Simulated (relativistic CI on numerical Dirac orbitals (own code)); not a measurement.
# Calculated levels, Bh L

Calculated at this level of theory: Dirac-Coulomb-Breit CI, KLI orbitals optimised for each configuration, model QED (radiative potential, 1s self-energy scaled to tabulated hydrogen-like ionisation energies), unscaled Slater integrals (own radial code, finite nucleus).

Configuration list (outside the closed core [Ar] 3d10): 4s2 4p6 4d10 4f12, 4s2 4p6 4d9 4f13, 4s2 4p6 4d10 4f11 5s, 4s2 4p6 4d8 4f14, 4s2 4p6 4d10 4f10 5s2, 4s2 4p6 4d10 4f11 5p, 4s2 4p5 4d10 4f13, 4s2 4p6 4d10 4f10 5s 5p, 4s2 4p6 4d9 4f12 5s, 4s2 4p4 4d10 4f14, 4s 4p6 4d10 4f13, 4s2 4p6 4d8 4f13 5s, 4s2 4p6 4d10 4f11 5f, 4s2 4p6 4d10 4f11 6p, 4p6 4d10 4f14, 4s 4p6 4d9 4f14. Levels of other configurations are missing.

The lowest level is 4s2 4p6 4d10 4f12 3H_6, with 93 % of that term; Hund's rules for 4s2 4p6 4d10 4f12 give 3H with J = 6, in agreement.

```
No.      Configuration  Term  J   E (eV)    %  Lifetime (s)      jj configuration (%)
  1  4s2 4p6 4d10 4f12    3H  6    0.000   93                            4f7/2^6 (99)
  2  4s2 4p6 4d10 4f12    3F  4    1.917   60      1.45e+04             4f7/2^6 (100)
  3  4s2 4p6 4d10 4f12    1D  2    9.545   53      5.49e+00              4f7/2^6 (99)
  4  4s2 4p6 4d10 4f12    3P  0   21.921   57      1.60e-01              4f7/2^6 (98)
  5  4s2 4p6 4d10 4f12    3H  5   28.509  100      3.26e-06     4f5/2^5 4f7/2^7 (100)
  6  4s2 4p6 4d10 4f12    1G  4   31.007   38      7.75e-06     4f5/2^5 4f7/2^7 (100)
  7  4s2 4p6 4d10 4f12    3F  3   31.701  100      4.14e-06     4f5/2^5 4f7/2^7 (100)
  8  4s2 4p6 4d10 4f12    3P  2   38.459   57      5.68e-06      4f5/2^5 4f7/2^7 (97)
  9  4s2 4p6 4d10 4f12    1I  6   40.075   93      1.40e-05      4f5/2^5 4f7/2^7 (99)
 10  4s2 4p6 4d10 4f12    3P  1   43.059  100      5.67e-06     4f5/2^5 4f7/2^7 (100)
 11  4s2 4p6 4d10 4f12    3H  4   59.207   71      2.31e-06     4f5/2^4 4f7/2^8 (100)
 12  4s2 4p6 4d10 4f12    1D  2   65.752   44      2.20e-06      4f5/2^4 4f7/2^8 (98)
 13  4s2 4p6 4d10 4f12    1S  0   81.615   57      1.46e-06      4f5/2^4 4f7/2^8 (98)
 14       4f11(4I°) 5s   5I°  8  389.407   77                         4f7/2^5 5s (97)
 15       4f11(4I°) 5s   3I°  7  392.228   56      1.93e-07           4f7/2^5 5s (97)
 16       4f11(2G°) 5s   3G°  5  395.551   46      9.90e-08           4f7/2^5 5s (99)
 17       4f11(4F°) 5s   3F°  4  397.140   25      7.72e-08           4f7/2^5 5s (99)
 18       4f11(2H°) 5s   3H°  6  397.885   49      1.47e-07           4f7/2^5 5s (97)
 19       4f11(4G°) 5s   3G°  5  399.723   27      6.38e-08           4f7/2^5 5s (97)
 20       4f11(2P°) 5s   3P°  2  399.820   39      3.38e-08           4f7/2^5 5s (99)
 21       4f11(2D°) 5s   3D°  1  400.571   41      1.85e-08           4f7/2^5 5s (99)
 22       4f11(2D°) 5s   3D°  3  406.681   61      1.17e-07           4f7/2^5 5s (96)
 23       4f11(2D°) 5s   3D°  2  407.702   35      3.14e-07           4f7/2^5 5s (96)
 24       4f11(2F°) 5s   3F°  4  410.372   50      9.61e-08           4f7/2^5 5s (95)
 25       4f11(2F°) 5s   1F°  3  411.694   27      5.11e-08           4f7/2^5 5s (95)
 26       4f11(4I°) 5s   5I°  7  418.143   72      5.66e-07   4f5/2^5 4f7/2^6 5s (98)
 27       4f11(4I°) 5s   5I°  6  419.340   50      1.19e-06   4f5/2^5 4f7/2^6 5s (98)
 28       4f11(4F°) 5s   5F°  5  423.699   38      2.49e-07   4f5/2^5 4f7/2^6 5s (99)
 29       4f11(2H°) 5s   3H°  4  423.975   32      2.30e-07   4f5/2^5 4f7/2^6 5s (99)
 30       4f11(4G°) 5s   5G°  6  424.902   38      8.93e-07   4f5/2^5 4f7/2^6 5s (98)
 31       4f11(4F°) 5s   5F°  4  426.028   30      1.21e-07   4f5/2^5 4f7/2^6 5s (99)
 32       4f11(2K°) 5s   3K°  8  426.302   57                 4f5/2^5 4f7/2^6 5s (95)
 33       4f11(4G°) 5s   5G°  5  426.344   26      1.60e-07   4f5/2^5 4f7/2^6 5s (97)
 34       4f11(2G°) 5s   3G°  3  426.350   34      6.46e-08   4f5/2^5 4f7/2^6 5s (99)
 35       4f11(4S°) 5s   5S°  2  426.431   49      8.02e-08   4f5/2^5 4f7/2^6 5s (99)
 36       4f11(2K°) 5s   3K°  7  427.568   31      1.23e-07   4f5/2^5 4f7/2^6 5s (97)
 37       4f11(4S°) 5s   3S°  1  427.897   44      2.63e-08   4f5/2^5 4f7/2^6 5s (99)
 38       4f11(4G°) 5s   5G°  5  428.997   43      2.45e-07   4f5/2^5 4f7/2^6 5s (97)
 39       4f11(2D°) 5s   3D°  3  430.264   51      6.11e-08   4f5/2^5 4f7/2^6 5s (98)
 40       4f11(4G°) 5s   3G°  4  430.389   35      1.04e-07   4f5/2^5 4f7/2^6 5s (98)
 41       4f11(2D°) 5s   1D°  2  431.254   38      2.79e-08   4f5/2^5 4f7/2^6 5s (97)
 42       4f11(2P°) 5s   3P°  0  431.617   76      4.03e-08  4f5/2^5 4f7/2^6 5s (100)
 43       4f11(2P°) 5s   3P°  1  432.492   47      3.96e-08   4f5/2^5 4f7/2^6 5s (99)
 44       4f11(2I°) 5s   3I°  7  432.778   70      5.84e-08   4f5/2^5 4f7/2^6 5s (99)
 45       4f11(2I°) 5s   3I°  6  432.908   56      6.81e-08   4f5/2^5 4f7/2^6 5s (98)
 46       4f11(2I°) 5s   1I°  6  434.122   51      3.59e-08   4f5/2^5 4f7/2^6 5s (98)
 47       4f11(2I°) 5s   3I°  5  434.220   47      5.67e-08   4f5/2^5 4f7/2^6 5s (99)
 48       4f11(2L°) 5s   3L°  9  434.267  100                4f5/2^5 4f7/2^6 5s (100)
 49       4f11(4D°) 5s   5D°  2  434.847   36      2.18e-07   4f5/2^5 4f7/2^6 5s (98)
 50       4f11(4D°) 5s   5D°  4  434.849   62      2.65e-07   4f5/2^5 4f7/2^6 5s (97)
 51       4f11(2D°) 5s   3D°  1  435.353   62      4.80e-08   4f5/2^5 4f7/2^6 5s (98)
 52       4f11(2L°) 5s   1L°  8  435.525   52                4f5/2^5 4f7/2^6 5s (100)
 53       4f11(4D°) 5s   3D°  2  435.897   34      1.22e-07   4f5/2^5 4f7/2^6 5s (97)
 54       4f11(2F°) 5s   3F°  3  436.133   20      1.08e-07   4f5/2^5 4f7/2^6 5s (98)
 55       4f11(4D°) 5s   3D°  3  437.205   55      9.18e-08   4f5/2^5 4f7/2^6 5s (94)
 56       4f11(2H°) 5s   3H°  4  441.114   59      1.27e-07   4f5/2^5 4f7/2^6 5s (95)
 57       4f11(2G°) 5s   3G°  5  441.237   35      1.33e-07   4f5/2^5 4f7/2^6 5s (96)
 58       4f11(2G°) 5s   3G°  3  446.815   79      2.25e-07   4f5/2^5 4f7/2^6 5s (92)
 59       4f11(2G°) 5s   3G°  4  447.152   43      1.28e-07   4f5/2^5 4f7/2^6 5s (91)
 60       4f11(4I°) 5s   5I°  5  449.757   55      1.46e-07   4f5/2^4 4f7/2^7 5s (97)
 61       4f11(4I°) 5s   5I°  6  449.779   37      1.15e-07   4f5/2^4 4f7/2^7 5s (98)
 62       4f11(4I°) 5s   5I°  4  453.160   41      1.06e-07   4f5/2^4 4f7/2^7 5s (95)
 63       4f11(4I°) 5s   3I°  5  453.677   39      4.17e-08   4f5/2^4 4f7/2^7 5s (98)
 64       4f11(4F°) 5s   5F°  3  457.070   31      4.51e-08   4f5/2^4 4f7/2^7 5s (95)
 65       4f11(4F°) 5s   5F°  2  457.170   40      7.27e-08   4f5/2^4 4f7/2^7 5s (96)
 66       4f11(2F°) 5s   3F°  2  457.953   88      4.57e-07   4f5/2^5 4f7/2^6 5s (91)
 67       4f11(4F°) 5s   5F°  1  458.458   36      2.91e-08   4f5/2^4 4f7/2^7 5s (98)
 68       4f11(2F°) 5s   3F°  3  458.515   35      8.75e-08   4f5/2^5 4f7/2^6 5s (57)
 69       4f11(4F°) 5s   3F°  2  458.723   35      2.01e-08   4f5/2^4 4f7/2^7 5s (98)
 70       4f11(2G°) 5s   3G°  4  458.793   40      2.83e-08   4f5/2^4 4f7/2^7 5s (95)
```

Energies count from the lowest computed level; ° marks odd parity; lifetimes are radiative, by E1, M1, E2, M2 decay to levels of this space only; some are left blank where a channel outside the calculation adds to the decay or the decay crosses a small, uncertain gap. Percentages are summed over parent terms; the parents shown are those of the largest component, closed shells are left out there. Filled j subshells are mostly left out of the jj labels.

The mean weight of the leading LS term, summed over parents, in these 70 levels is 51 %, and that of the leading jj configuration (from the same eigenvectors) 97 %, so jj coupling describes them better and the LS labels are nominal.

At this charge energies of transitions that change n are usually good to better than 1 %, and those within a shell (Δn = 0) to a few per cent.

LS names give the leading component of a level, which can be under half, so a name can repeat, a term be missing and a line seem to break the LS rules.

Run time: the calculation behind this took 1.7 s of wall time on one thread (processor not recorded).
